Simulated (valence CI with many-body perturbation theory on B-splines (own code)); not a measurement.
The numbers below are computed, except where a source is named.
# Hyperfine factors and g values of Cn98+

Level of theory: valence CI with perturbative core correlation (CI+MBPT): four valence electrons over a frozen Dirac-Fock core [Ne], a basis of 11 s, 11 p, 9 d, 7 f, 5 g, 2 h, 1 i functions for each j, with the one-electron correlation potential Σ1 (screened to all orders), the two-electron term Σ2, the three-electron term Σ3, Breit, model QED; selected single and double excitations, second order for the rest (own B-spline code, finite nucleus).

No measured spectrum was set against this ion. As an estimate, large intervals hold to a few tenths of a per cent, small ones and those within an open d or f shell to about a per cent. The start configuration was taken from a lighter ion of the sequence.

A/g_I is the dipole constant over the nuclear g factor μ/I (μ in nuclear magnetons, uniformly magnetised nucleus), B/Q the quadrupole constant per barn. Both hold the static response of the core; the bare values leave it out. Large factors of s and p1/2 electrons are usually good to 5 to 10 %; those of open d and f shells near neutrality can be off by tens of per cent, and small factors of p3/2, d and f electrons come from cancelling terms and can be off by a factor of two or in sign, in half-filled shells by more. B is blank for J = 1/2, where it vanishes, and for nearly pure S terms. Energies count from the lowest level. Levels with J = 0 are left out.

Levels are named by their leading jj configuration (3d3/2^4 stands for four electrons in 3d with j = 3/2), which in mixed levels can hold well under half, so a name can repeat and another be missing. Letters in brackets count levels of one name in rising energy.

| Level | E (eV) | g | A/g_I (MHz) | A/g_I bare | B/Q (MHz/b) | B/Q bare |
| --- | --- | --- | --- | --- | --- | --- |
| (3s^2 3p1/2 3p3/2) J=1 | 2982.7 | 1.471 | -6250000 | -6160000 | 1110000 | 1100000 |
| (3s^2 3p1/2 3p3/2) J=2 | 2995.4 | 1.129 | 8140000 | 8020000 | 2170000 | 2150000 |
| (3s 3p1/2^2 3p3/2) J=2 | 3313.4 | 1.451 | 1.73e+07 | 1.70e+07 | 2130000 | 2110000 |
| (3s 3p1/2^2 3p3/2) J=1 | 3348.8 | 1.028 | -1.31e+07 | -1.29e+07 | 900000 | 894000 |
| (3s^2 3p1/2 3d3/2) J=2 | 3355.5 | 0.745 | 8070000 | 7980000 | 491000 | 498000 |
| (3s^2 3p1/2 3d3/2) J=1 | 3450.4 | 0.902 | -9460000 | -9280000 | 480000 | 479000 |
| (3s 3p1/2^2 3d3/2) J=1 | 3695.8 | 0.459 | -1.62e+07 | -1.59e+07 | 205000 | 209000 |
| (3s 3p1/2^2 3d3/2) J=2 | 3709.8 | 1.072 | 1.72e+07 | 1.70e+07 | 406000 | 414000 |
| (3s^2 3p1/2 3d5/2) J=2 | 3935.7 | 1.261 | -4650000 | -4570000 | 313000 | 313000 |
| (3s^2 3p1/2 3d5/2) J=3 | 3940.8 | 1.077 | 5110000 | 5040000 | 357000 | 357000 |
| (3s 3p1/2^2 3d5/2) J=3 | 4267.8 | 1.304 | 1.14e+07 | 1.12e+07 | 347000 | 348000 |
| (3s 3p1/2^2 3d5/2) J=2 | 4294.6 | 1.029 | -1.10e+07 | -1.08e+07 | 285000 | 286000 |
| (3s^2 3p3/2^2) J=2 | 5996.8 | 1.298 | 972000 | 961000 | 53700 | 53200 |
| (3s 3p1/2 3p3/2^2) J=2 [a] | 6275.1 | 1.489 | 8320000 | 8180000 | 142000 | 140000 |
| (3s 3p1/2 3p3/2^2) J=3 | 6309.0 | 1.284 | 1.61e+07 | 1.59e+07 | 108000 | 108000 |
| (3s 3p1/2 3p3/2^2) J=2 [b] | 6341.8 | 1.101 | 3020000 | 2990000 | -11200 | -10700 |
| (3s 3p1/2 3p3/2^2) J=1 [a] | 6348.0 | 1.216 | 7960000 | 7840000 | -1360000 | -1350000 |
| (3s 3p1/2 3p3/2^2) J=1 [b] | 6374.8 | 1.296 | 1.67e+07 | 1.64e+07 | 1310000 | 1300000 |
| (3s^2 3p3/2 3d3/2) J=3 | 6407.5 | 1.047 | 1410000 | 1410000 | 2520000 | 2510000 |
| (3s^2 3p3/2 3d3/2) J=1 | 6429.7 | 1.119 | 1720000 | 1710000 | -1160000 | -1150000 |
| (3s^2 3p3/2 3d3/2) J=2 | 6432.2 | 1.033 | -735000 | -700000 | -86300 | -85500 |
| (3s 3p1/2 3p3/2 3d3/2) J=2 [a] | 6629.8 | 1.062 | 3230000 | 3190000 | -137000 | -135000 |
| (3s 3p1/2 3p3/2 3d3/2) J=1 [a] | 6641.4 | 1.063 | 5110000 | 5040000 | -1000000 | -995000 |
| (3s 3p1/2 3p3/2 3d3/2) J=3 [a] | 6651.1 | 1.084 | 1.00e+07 | 9850000 | 994000 | 989000 |
| (3s 3p1/2 3p3/2 3d3/2) J=4 | 6680.7 | 1.104 | 1.27e+07 | 1.25e+07 | 2490000 | 2480000 |
| (3p1/2^2 3p3/2^2) J=2 | 6683.8 | 1.246 | 9270000 | 9130000 | -117000 | -119000 |
| (3s 3p1/2 3p3/2 3d3/2) J=2 [b] | 6701.9 | 0.894 | 9130000 | 9000000 | -803000 | -793000 |
| (3s 3p1/2 3p3/2 3d3/2) J=3 [b] | 6720.1 | 1.036 | 6530000 | 6440000 | 1460000 | 1450000 |
| (3s 3p1/2 3p3/2 3d3/2) J=1 [b] | 6730.4 | 1.019 | 2.46e+07 | 2.43e+07 | 589000 | 588000 |
| (3s 3p1/2 3p3/2 3d3/2) J=3 [c] | 6733.2 | 1.097 | 5580000 | 5510000 | 2170000 | 2150000 |
| (3s 3p1/2 3p3/2 3d3/2) J=1 [c] | 6735.5 | 1.327 | 2.55e+07 | 2.50e+07 | 640000 | 636000 |
| (3s 3p1/2 3p3/2 3d3/2) J=2 [c] | 6745.3 | 1.211 | 1980000 | 1960000 | 1290000 | 1270000 |
| (3s 3p1/2 3p3/2 3d3/2) J=2 [d] | 6780.0 | 0.985 | -1670000 | -1620000 | 165000 | 168000 |
| (3s 3p1/2 3p3/2 3d3/2) J=1 [d] | 6788.5 | 0.996 | -4470000 | -4380000 | -847000 | -843000 |

Timing: the calculation behind this needed 3.1 min of wall time on one thread of Arm Neoverse V2. The host was shared, so the time is rough.
